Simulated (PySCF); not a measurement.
Ionisation energy of U⁵³⁺ by level of theory

U⁵³⁺ [Kr] 4d3 [4d3/2^3, M_J = 3/2] → U⁵⁴⁺ [Kr] 4d2 [4d3/2^2, M_J = 2], as a difference of total energies. All numbers are calculated (PySCF 2.14, the two-component X2C-1e Hamiltonian, in an uncontracted even-tempered set (16 s from 8.3 bohr⁻², ratio 2.8; 14 p from 11 bohr⁻², ratio 2.8; 9 d from 11 bohr⁻², ratio 2.8; 3 f from 40 bohr⁻², ratio 3)). Correlated levels: [Ar] 3d10 frozen; the 90 highest virtual spinors dropped. "Screened" scales the spin-orbit matrix elements by Boettger's factors to mimic the two-electron term; Breit and QED terms are absent.

```tsv
method	ionisation energy (eV)
GHF (spin-free)	3120.4
GMP2 (spin-free)	3120.2
GHF (screened spin-orbit)	3148.6
GMP2 (screened spin-orbit)	3149.1
```

Breit and QED terms and the two-electron picture change are absent.

The spin-free rows relax to the high-spin LS determinant and lack the spin-orbit shift.

The labels give the starting determinants; with spin-orbit coupling the two ends relaxed to ⟨J²⟩ = 3.75, ⟨L²⟩ = 7.64, ⟨S²⟩ = 2.21 and ⟨J²⟩ = 6.00, ⟨L²⟩ = 10.21, ⟨S²⟩ = 1.69.

For comparison: 3147 ± 5 eV (theoretical estimate listed by NIST; NIST Atomic Spectra Database, ionization energies).
